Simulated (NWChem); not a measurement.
|  | SMILES | formula | geometry optimised at |
|---|---|---|---|
| A | NBN | BN2H5 | PBE0/def2-SVP |
| B | [CH3][Ti]([F])([F])[F] | CH3F3Ti | B3LYP/6-31G* (spherical d) |
| C | SBS | BH3S2 | B3LYP/6-31G* (spherical d) |
| D | C[Si](C)(C)C | C4H12Si | PBE-D3(BJ)/def2-SVP |

**Question.** Rank by dipole moment, lowest first, as NWChem gives it at B3LYP/6-31G*. Flexible species stand in one conformer each, which need not be the lowest.

**Answer.** D (0.00 D), B (1.21 D), A (1.51 D), C (1.83 D)
